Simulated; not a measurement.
The multiplicity was assumed; other spin states weren't computed. def2 core potentials replace the inner electrons of Au.

B3LYP has the VWN-RPA correlation part, as in Gaussian. 

## [Au(edt)2]- (charge -1, multiplicity 1)

Calculation: B3LYP-D3(BJ)/def2-SVPD // r2SCAN-D4/def2-SVP.

| Quantity | Result |
|---|---|
| HOMO | -1.31 eV |
| total energy | -1883.0393 Ha |

Bonds (Å): Au1–S2 2.368, Au1–S5 2.368, Au1–S6 2.368, Au1–S9 2.368, S2–C3 1.754, C3–C4 1.349, C3–H10 1.098, C4–S5 1.754, C4–H11 1.098, S6–C7 1.754, C7–C8 1.349, C7–H12 1.098, C8–S9 1.754, C8–H13 1.098. Angles (°): S2–Au1–S5 89.8, S2–Au1–S6 180.0, S2–Au1–S9 90.2, S5–Au1–S6 90.2, S5–Au1–S9 180.0, S6–Au1–S9 89.8, Au1–S2–C3 100.5, S2–C3–C4 124.6, S2–C3–H10 114.6, C4–C3–H10 120.8, C3–C4–S5 124.6, C3–C4–H11 120.8, S5–C4–H11 114.6, Au1–S5–C4 100.5, Au1–S6–C7 100.5, S6–C7–C8 124.6, S6–C7–H12 114.6, C8–C7–H12 120.8, C7–C8–S9 124.6, C7–C8–H13 120.8, S9–C8–H13 114.6, Au1–S9–C8 100.5.
Charge -1, spin multiplicity 1.
